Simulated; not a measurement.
All-electron atom: La+ in [Xe] 5d2.

All-electron calculation, Dirac Kohn-Sham, PBEsol, spin-unpolarised, spherical densities, finite nucleus; open shells fill j = l - 1/2 first; Fermi nuclear charge, rms radius 4.855 fm. Program: a radial shooting solver on a logarithmic mesh with Libxc functionals.

Energy parts (Ry):
part                       energy
total                 -16987.2675
kinetic                18176.1054
electron-nucleus      -41319.0481
Hartree                 6556.7312
exchange-correlation    -401.0559

Orbitals (lengths in bohr, moments of r in powers of bohr; r(90%) holds 90 % of the orbital's charge):
orbital  occ.  eigenvalue (Ry)      <r^4>  r(90%)  small-component weight
1s1/2       2        -2844.490  1.921e-06  0.0452                4.44e-02
2s1/2       2        -452.8827  0.0003181   0.166                9.61e-03
2p1/2       2        -427.2067  0.0002007   0.148                9.65e-03
2p3/2       4        -396.8641  0.0002482   0.156                9.09e-03
3s1/2       2        -97.05897    0.01311   0.419                2.92e-03
3p1/2       2        -86.22454    0.01225   0.413                2.87e-03
3p3/2       4        -80.31210    0.01440   0.430                2.71e-03
3d3/2       4        -61.30780    0.01115   0.404                2.59e-03
3d5/2       6        -60.04238    0.01172   0.409                2.55e-03
4s1/2       2        -19.79802     0.3400   0.940                8.96e-04
4p1/2       2        -15.81138     0.4016   0.982                8.32e-04
4p3/2       4        -14.55020     0.4696    1.02                7.82e-04
4d3/2       4         -8.01073     0.7413    1.15                6.40e-04
4d5/2       6         -7.79185     0.7795    1.16                6.27e-04
5s1/2       2         -3.12951      11.12    2.25                1.99e-04
5p1/2       2         -2.05353      18.93    2.57                1.57e-04
5p3/2       4         -1.87108      22.81    2.69                1.44e-04
5d3/2       2         -0.52946      171.5    4.46                6.09e-05
5d5/2       0         -0.51525      184.6    4.55                5.87e-05

The highest occupied level is 5d3/2 at -7.204 eV. The density falls to 0.001 e/bohr^3 at r = 4.39 bohr.

Cost: the run behind this needed 0.12 s (wall time) on one thread (processor not recorded).
